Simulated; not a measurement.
`N#C[SiH2]P` + HCl → `N#C[SiH2]Cl` + PH₃ at 700 K and 1 bar (cleavage of the Si–P bond).

Program: an electronic-structure code. Geometries: PBE0-D4/def2-TZVP. ΔE: electronic, gas phase. CBS: MP2 limit from def2 TZ/QZ plus the TZ coupled-cluster correction, frozen cores. This one scheme is used for every species. One conformer a species, not always the lowest.

| species | CCSD(T)/CBS energy (Eh) | H − E (kJ/mol) | S (J/(mol·K)) |
| --- | --- | --- | --- |
| `N#C[SiH2]P` | -725.16307 | 180.1 | 426.7 |
| HCl | -460.38127 | 38.4 | 211.8 |
| `N#C[SiH2]Cl` | -842.84721 | 124.5 | 384.7 |
| PH₃ | -342.72256 | 91.5 | 248.3 |

H − E and S are ideal-gas, rigid-rotor, harmonic terms from PBE0-D4/def2-TZVP, for one conformer and one mirror image of each species. 1 Eh = 2625.50 kJ/mol, R = 8.31446 J/(mol·K).

Problem. By hand: ΔE, ΔH, ΔS and ΔG.

Solution. ΔE = (-842.84721) + (-342.72256) − (-725.16307) − (-460.38127) = -0.02543 Eh = -66.8 kJ/mol. Δ(H − E) = 124.5 + 91.5 − 180.1 − 38.4 = -2.5, so ΔH = -69.3 kJ/mol. ΔS = 384.7 + 248.3 − 426.7 − 211.8 = -5.5 J/(mol·K). ΔG = -69.3 − 700 × (-5.5)/1000 = -65.5 kJ/mol.

Problem. By hand: the equilibrium constant, and the temperature at which ΔG would vanish if ΔH and ΔS stayed fixed.

Solution. log₁₀ K = −ΔG/(RT ln 10) = 4.9. ΔG = 0 at ΔH/ΔS = 12600 K, far beyond where these terms or the molecules hold.

The number of gas molecules stays the same, so ΔS is small and ΔH decides. A doubt of 5 kJ/mol in ΔE shifts log₁₀ K by 0.4 here. Other conformers and mirror images would add mixing entropy, several J/(mol·K) or more a flexible species. These are equilibria of isolated gas molecules and say nothing of rates. Largest T1 diagnostic: 0.014 (customary marks: 0.02 for closed shells, 0.045 for open ones).

Wall times of runs on species here (2 to 8 atoms): PBE0-D4/def2-TZVP relaxation (4 runs), 0.65 to 36 s each; PBE0-D4/def2-TZVP vibrational analysis (4 runs), 1.5 s to 1.8 min each. They ran on 2 threads of Arm Neoverse V1 (where recorded). Some hosts were shared, and the program was a development build.
